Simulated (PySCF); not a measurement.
Intended: H2FNSn (SMILES [NH2][Sn][F]), singlet, geometry from GFN2-xTB (such geometries of metal compounds can be far from the true shape) (core potentials on Sn), PySCF with HF/def2-SVP, IEF-PCM(water).

The PySCF input:
```python
from pyscf import gto, scf, solvent

mol = gto.M(
    atom='''
Sn   -0.138203    0.016378    0.359955
F     0.873957    1.405231   -0.789126
N    -0.112829   -1.410383   -1.109441
H     0.316598   -1.241247   -2.011035
H    -0.482282   -2.352057   -1.118487
''',
    basis='def2-svp',
    ecp={'Sn': 'def2-svp'},
    charge=0,
    spin=0,
    verbose=4,
)

mf = scf.RHF(mol)
mf.PCM()
mf.kernel()
```

Output, abridged:

```
PySCF version 2.14.0

[INPUT] verbose = 4
[INPUT] num. atoms = 5
[INPUT] num. electrons = 40
[INPUT] charge = 0
[INPUT] spin (= nelec alpha-beta = 2S) = 0
[INPUT] symmetry False subgroup None
[INPUT] Mole.unit = angstrom
[INPUT] Symbol           X                Y                Z      unit          X                Y                Z       unit  Magmom
[INPUT]  1 Sn    -0.138203000000   0.016378000000   0.359955000000 AA   -0.261165819593   0.030949934468   0.680216367168 Bohr   0.0
[INPUT]  2 F      0.873957000000   1.405231000000  -0.789126000000 AA    1.651539374647   2.655501731749  -1.491232017774 Bohr   0.0
[INPUT]  3 N     -0.112829000000  -1.410383000000  -1.109441000000 AA   -0.213215908909  -2.665237600742  -2.096539641364 Bohr   0.0
[INPUT]  4 H      0.316598000000  -1.241247000000  -2.011035000000 AA    0.598283511585  -2.345616882938  -3.800305376915 Bohr   0.0
[INPUT]  5 H     -0.482282000000  -2.352057000000  -1.118487000000 AA   -0.911380894807  -4.444743559366  -2.113634103886 Bohr   0.0

nuclear repulsion = 120.430533155175
number of shells = 28
number of NR pGTOs = 123
number of NR cGTOs = 64
basis = def2-svp
ecp = {'Sn': 'def2-svp'}

******** <class 'pyscf.scf.hf.RHF'> ********
method = RHF
initial guess = minao
damping factor = 0
level_shift factor = 0
DIIS = <class 'pyscf.scf.diis.CDIIS'>
diis_start_cycle = 1
diis_space = 8
diis_damp = 0
SCF conv_tol = 1e-09
SCF conv_tol_grad = None
SCF max_cycles = 50
direct_scf = True
direct_scf_tol = 1e-13
Set gradient conv threshold to 3.16228e-05
Initial guess from minao.
init E= -344.643022749054
  HOMO = -0.720942114877847  LUMO = -0.570684397287572  gap/eV = 4.08872
cycle= 1 E= -367.548141419847  delta_E= -22.9  |g|= 1.73  |ddm|= 6.26
  HOMO = -0.183722660306639  LUMO = 0.0380926761678495  gap/eV = 6.03590
cycle= 2 E= -368.132145040082  delta_E= -0.584  |g|= 0.948  |ddm|= 3.62
  HOMO = -0.310548742866301  LUMO = 0.0473141505971029  gap/eV = 9.73795
cycle= 3 E= -368.303569932637  delta_E= -0.171  |g|= 0.166  |ddm|= 0.858
  HOMO = -0.375919914683704  LUMO = 0.0242917538140865  gap/eV = 10.89031
cycle= 4 E= -368.311955832765  delta_E= -0.00839  |g|= 0.0692  |ddm|= 0.201
  HOMO = -0.375800307479638  LUMO = 0.0274385388417677  gap/eV = 10.97269
cycle= 5 E= -368.313861450303  delta_E= -0.00191  |g|= 0.0186  |ddm|= 0.0946
  HOMO = -0.37518425109502  LUMO = 0.0271124786148995  gap/eV = 10.94705
cycle= 6 E= -368.314385340298  delta_E= -0.000524  |g|= 0.00662  |ddm|= 0.0691
  HOMO = -0.374898478442851  LUMO = 0.0266290943557372  gap/eV = 10.92612
cycle= 7 E= -368.314441324435  delta_E= -5.6e-05  |g|= 0.0022  |ddm|= 0.0231
  HOMO = -0.374793637814047  LUMO = 0.0265672523229306  gap/eV = 10.92159
cycle= 8 E= -368.314443619275  delta_E= -2.29e-06  |g|= 0.000569  |ddm|= 0.00411
  HOMO = -0.374753917672057  LUMO = 0.0265952408575885  gap/eV = 10.92127
cycle= 9 E= -368.31444375432  delta_E= -1.35e-07  |g|= 0.000112  |ddm|= 0.000899
  HOMO = -0.374752307948058  LUMO = 0.0265903438046564  gap/eV = 10.92109
cycle= 10 E= -368.314443764249  delta_E= -9.93e-09  |g|= 2.67e-05  |ddm|= 0.000274
  HOMO = -0.374752675921108  LUMO = 0.0265890443511339  gap/eV = 10.92106
cycle= 11 E= -368.314443764835  delta_E= -5.86e-10  |g|= 6.82e-06  |ddm|= 6.71e-05
  HOMO = -0.374753225717617  LUMO = 0.0265890012192465  gap/eV = 10.92108
Extra cycle  E= -368.314443764869  delta_E= -3.39e-11  |g|= 3.26e-06  |ddm|= 1.21e-05
converged SCF energy = -368.314443764869
```

Question: Diagnose this run.

Answer: mf.PCM() returns a new object, which wasn't kept. The run ends without an error, but with the wrong result: -368.31444 Eh against -368.32919 Eh for the correct input (9.25 kcal/mol). Mend: mf = mf.PCM().
```diff
 mf = scf.RHF(mol)
-mf.PCM()
+mf = mf.PCM()
+mf.with_solvent.method = 'IEF-PCM'
+mf.with_solvent.eps = 78.3553
 mf.kernel()
```
